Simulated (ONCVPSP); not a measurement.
# Scattering properties, ONCV potential for Pm

Pm (Z = 61), optimised norm-conserving Vanderbilt (ONCV), made with ONCVPSP 4.0.1 (PBE, fully relativistic). Core [Kr], reference 4d10 4f5 5s2 5p6 6s1.5 6p0.5. Waves: 5s+6s: rc 2.35 bohr, ncon 4, nbas 8, qcut 5.2 1/bohr, 3 projectors, debl 3.5 Ha; 5p+6p: rc 2.45 bohr, ncon 5, nbas 9, qcut 6.9 1/bohr, 2 projectors; 4d: rc 0.90 bohr, ncon 4, nbas 8, qcut 16.8 1/bohr, 2 projectors, debl 2 Ha; 4f: rc 1.60 bohr, ncon 3, nbas 7, qcut 10.3 1/bohr, 2 projectors, debl 2.3 Ha. Local part: polynomial inside 0.65 bohr (lpopt 5, dvloc0 0 Ha). Core correction: polynomial model core, fcfact 0.75.

Open shells are filled in proportion to 2j + 1.

In the d channel the program set the typed energies aside and used -4.462, 0.250 Ha (j = l + 1/2; the other j can differ).

The phase is arctan(r·R′/R) of the radial function R(r), unwrapped; energies in Ha, scanned from -6 to 5 Ha. A pole is an energy at which the radial function vanishes at the test radius. The pseudo phase is shifted by a multiple of π to meet the all-electron one at the reference energy, and phase errors are pseudo minus all-electron; the curves can meet again beyond the range given. Levels narrower than the energy grid can be missing from the lists of poles.

```csv
channel,radius (bohr),reference energy (Ha),"poles, all-electron","poles, pseudo",unbroken range about the reference energy with phases within 0.05 rad,phase error 1 Ha above the reference energy (rad)
s,2.38,-0.14,"-1.36, 3.22","-1.36, 3.22",the whole range,-0.000
p3/2,2.49,-0.05,"-0.50, 3.69","-0.50, 3.63",the whole range,-0.001
p1/2,2.49,-0.06,"-0.68, 3.42","-0.68, 3.38",below 4.9,-0.002
d5/2,0.92,-4.46,-1.19,-1.19,the whole range,+0.000
d3/2,0.92,-4.62,-1.50,-1.50,the whole range,+0.000
f7/2,1.63,-0.09,0.29,0.29,the whole range,-0.001
f5/2,1.63,-0.11,0.27,0.27,the whole range,-0.001
```

Note: ghosts flagged at negative energy: s at -576.1 eV, p3/2 at -375.4 eV, p1/2 at -338.3 eV; GHOST(+) flagged for s at 170.1 eV. A true bound ghost makes a file unfit for plane-wave use.

Phases in the d5/2 channel:

```
E (Ha)  all-electron  pseudo
 -5.96        -0.724  -0.724
 -5.68        -0.858  -0.858
 -5.40        -0.970  -0.970
 -5.12        -1.063  -1.063
 -4.84        -1.141  -1.141
 -4.56        -1.206  -1.206
 -4.28        -1.262  -1.262
 -4.00        -1.309  -1.309
 -3.72        -1.350  -1.350
 -3.44        -1.386  -1.386
 -3.16        -1.417  -1.417
 -2.88        -1.446  -1.446
 -2.60        -1.471  -1.471
 -2.32        -1.494  -1.494
 -2.04        -1.515  -1.515
 -1.76        -1.535  -1.535
 -1.48        -1.553  -1.553
 -1.20        -1.570  -1.570
 -0.92        -1.587  -1.587
 -0.64        -1.602  -1.602
 -0.36        -1.617  -1.617
 -0.08        -1.631  -1.631
  0.20        -1.645  -1.645
  0.48        -1.658  -1.658
  0.76        -1.671  -1.671
  1.04        -1.684  -1.684
  1.32        -1.697  -1.697
  1.60        -1.710  -1.710
  1.88        -1.723  -1.723
  2.16        -1.737  -1.737
  2.44        -1.750  -1.750
  2.72        -1.764  -1.764
  3.00        -1.778  -1.778
  3.28        -1.793  -1.793
  3.56        -1.809  -1.809
  3.84        -1.825  -1.825
  4.12        -1.842  -1.842
  4.40        -1.860  -1.860
  4.68        -1.879  -1.880
  4.96        -1.900  -1.900
```

Timing: the ONCVPSP run behind this needed 8.1 s of wall time on one thread (processor not recorded).
